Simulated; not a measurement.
## Molecular dynamics of CH$_{5}$AlBF$_{2}$NSi

Input file:

```yaml
crystal:
  periodic: [false, false, false]
  atoms:
    - { symbol: C, position_ang: [-2.3671, 0.991068, -0.463592] }
    - { symbol: Si, position_ang: [-1.042321, 0.329229, 0.675062] }
    - { symbol: F, position_ang: [-1.236156, 1.317858, 2.114403] }
    - { symbol: F, position_ang: [-1.361117, -1.218598, 1.182174] }
    - { symbol: Al, position_ang: [1.203856, 0.081896, 0.226854] }
    - { symbol: B, position_ang: [3.057637, -0.498359, 0.121371] }
    - { symbol: "N", position_ang: [2.086372, -1.50024, 0.034766] }
    - { symbol: H, position_ang: [-3.120887, 0.195757, -0.667019] }
    - { symbol: H, position_ang: [-2.910286, 1.787815, 0.09174] }
    - { symbol: H, position_ang: [-2.179758, 1.448056, -1.450674] }
    - { symbol: H, position_ang: [4.233613, -0.562847, 0.012778] }
    - { symbol: H, position_ang: [2.227375, -2.554169, 0.017236] }
magnetization:
  spin_polarized: true
basis:
  gaussian: { orbitals: STO-3G }
hamiltonian:
  xc: pbe
  dispersion: d4
md:
  timestep: 0.5
  n_steps: 151
  ensemble: nvt_langevin
  temperature: 2000.0
  initial_velocities: maxwell_boltzmann
  seed: 819292
  friction: 0.02
  temperature_schedule:
    - { n_steps: 37, end_temperature: 2000.0 }
    - { n_steps: 113, end_temperature: 500.0 }
```

Command:

```bash
$ dft run input.yaml --threads 1 --pin off --max-ram 2048MiB --backend cpu --events-out ev --progress --plain --runs-dir out
```

It goes on from the last frame of an earlier run, with new velocities.

Output, in part (step lines, the closing report, with atoms numbered from 0):

```
md step     0: t =     0.00 fs  T =  1833.3 K (target 2000.0 K)  F+E_penalty+E_count = -22885.87967191 eV  E_kin = 2.843720 eV  (27 SCF iters)
[... lines left out ...]
Total energy: -22884.69074175 eV, -840.9968729588 hartree
Atom 0 at    -2.039639     1.142239    -0.561728 Å, force    -0.286310    -3.487616    -4.796636 eV/Å
Atom 1 at    -1.125633     0.283019     0.851334 Å, force     2.503076     4.475345     0.330116 eV/Å
Atom 2 at    -0.844117     1.515129     2.058725 Å, force    -1.121714    -1.107656    -0.844966 eV/Å
Atom 3 at    -2.042195    -0.872246     1.385266 Å, force    -2.247688    -2.459721     1.376249 eV/Å
Atom 4 at     1.108081    -0.051174     0.724144 Å, force     0.082984    -0.537342    -0.287507 eV/Å
Atom 5 at     2.651739    -0.498124    -0.281229 Å, force     2.063353     0.845913     2.109861 eV/Å
Atom 6 at     1.519157    -1.068262    -0.737286 Å, force    -0.868052     0.053146    -1.409360 eV/Å
Atom 7 at    -1.821853     0.720279    -1.689613 Å, force     0.491130     0.443823     3.063950 eV/Å
Atom 8 at    -3.104302     0.873339    -0.622299 Å, force    -0.532968     0.563324     1.020587 eV/Å
Atom 9 at    -1.903287     2.165301    -0.789359 Å, force     0.124792     2.240062     0.664947 eV/Å
Atom 10 at     3.778409    -0.492930    -0.521615 Å, force     0.618053     0.096737    -0.459549 eV/Å
Atom 11 at     1.565095    -1.395354    -1.725456 Å, force    -0.826656    -1.126015    -0.767692 eV/Å
Dipole moment:    -0.203156    -0.044065    -0.033627 e Å
```

The steps, from the saved trajectory:

| time (fs) | T (K) | potential energy less start (eV) |
| --- | --- | --- |
| 0.0 | 1833 | 0.000 |
| 2.5 | 1453 | 0.489 |
| 5.0 | 1413 | 0.465 |
| 7.5 | 1447 | 0.626 |
| 10.0 | 1445 | 0.507 |
| 12.5 | 1032 | 0.797 |
| 15.0 | 1114 | 0.896 |
| 17.5 | 1482 | 0.768 |
| 20.0 | 1723 | 0.484 |
| 22.5 | 1627 | 1.060 |
| 25.0 | 1315 | 1.581 |
| 27.5 | 1540 | 1.366 |
| 30.0 | 1652 | 1.105 |
| 32.5 | 1501 | 1.409 |
| 35.0 | 900 | 1.925 |
| 37.5 | 1098 | 1.982 |
| 40.0 | 1112 | 1.847 |
| 42.5 | 1187 | 1.481 |
| 45.0 | 1247 | 1.434 |
| 47.5 | 1377 | 1.093 |
| 50.0 | 1559 | 1.070 |
| 52.5 | 1365 | 1.187 |
| 55.0 | 1256 | 1.304 |
| 57.5 | 1433 | 1.166 |
| 60.0 | 1048 | 1.682 |
| 62.5 | 1297 | 1.594 |
| 65.0 | 1215 | 1.675 |
| 67.5 | 1602 | 1.011 |
| 70.0 | 1124 | 1.157 |
| 72.5 | 1102 | 0.959 |
| 75.0 | 814 | 1.197 |

All steps were run. The schedule's set-point averaged 985 K over the second half and the system 1264 K, so it lags behind the ramp. A run of 0.075 ps of so small a system gives no equilibrium averages. Limits of this set-up: minimal basis.

The same pairs are bonded in the first frame and the last. Pairs count as bonded within 1.25 times the sum of covalent radii (0.12 Å more for H–H).

Last frame:

```xyz
12
Properties=species:S:1:pos:R:3
C -2.040 1.142 -0.562
Si -1.126 0.283 0.851
F -0.844 1.515 2.059
F -2.042 -0.872 1.385
Al 1.108 -0.051 0.724
B 2.652 -0.498 -0.281
N 1.519 -1.068 -0.737
H -1.822 0.720 -1.690
H -3.104 0.873 -0.622
H -1.903 2.165 -0.789
H 3.778 -0.493 -0.522
H 1.565 -1.395 -1.726
```

Run time: 15 min on 1 thread of Intel(R) Xeon(R) Platinum 8259CL CPU @ 2.50GHz (Skylake/Cascade Lake) (shared host), peak memory 0.15 GiB.
